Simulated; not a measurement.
All-electron atom: Pu89+ in [He] 2s2 2p1 (the NIST ground configuration). Method: Dirac Kohn-Sham, PBE, spin-unpolarised, spherical densities, finite nucleus; open shells fill j = l - 1/2 first; Fermi nuclear charge, rms radius 5.8948 fm; computed with a radial shooting solver on a logarithmic mesh with Libxc functionals.

Normalised radial functions P(r) = r R(r) (large component), r in bohr:

```
   r/bohr * 1s1/2, o 2s1/2, + 2p1/2 (the largest magnitude, 7.09, reaches the edge; | marks zero, & curves that meet)
 0.001535                             |+    o        *
 0.001703                             |+     o        *
  0.00189                             | +    o         *
 0.002097                             | +    o          *
 0.002346                             | +     o          *
 0.002603                             | +     o           *
 0.002888                             | +     o            *
 0.003205                             |  +     o            *
 0.003556                             |  +     o             *
 0.003977                             |  +     o              *
 0.004413                             |   +    o              *
 0.004897                             |   +    o               *
 0.005434                             |    +   o                *
 0.006029                             |    +   o                *
 0.006744                             |     +  o                 *
 0.007483                             |     +  o                 *
 0.008303                             |      +o                  *
 0.009213                             |      o+                  *
  0.01022                             |     o  +                *
  0.01143                             |    o   +               *
  0.01269                             |   o     +             *
  0.01408                             | o        +           *
  0.01562                             o           +         *
  0.01733                            o|            +      *
  0.01923                         o   |             +   *
  0.02151                       o     |              +*
  0.02387                     o       |             * +
  0.02649                   o         |           *   +
  0.02939                 o           |         *      +
  0.03261               o             |       *        +
  0.03648              o              |     *          +
  0.04047             o               |   *           +
  0.04491            o                |  *            +
  0.04983            o                | *            +
  0.05529             o               |*           +
  0.06185              o              |*          +
  0.06862                o            *         +
  0.07614                  o          *       +
  0.08449                    o        *     +
  0.09375                      o      *    +
   0.1049                        o    *  +
   0.1164                          o  * +
   0.1291                           o * +
   0.1433                            o*+
    0.159                            o*+
   0.1764                             &
   0.1973                             &
   0.2189                             &
   0.2429                             &
   0.2695                             &
   0.2991                             &
   0.3345                             &
   0.3712                             &
   0.4118                             &
```

1s1/2: eigenvalue -134085 eV, 0 radial nodes, <r> = 0.0132 bohr, 90 % of the charge inside 0.0245 bohr. 2s1/2: eigenvalue -33593 eV, 1 radial node at r = 0.0160 bohr, <r> = 0.0530 bohr, 90 % of the charge inside 0.0837 bohr. 2p1/2: eigenvalue -33223 eV, 0 radial nodes, <r> = 0.0424 bohr, 90 % of the charge inside 0.0718 bohr.

Time and hardware: the run behind this took 0.04 s (wall time) on one thread (processor not recorded).
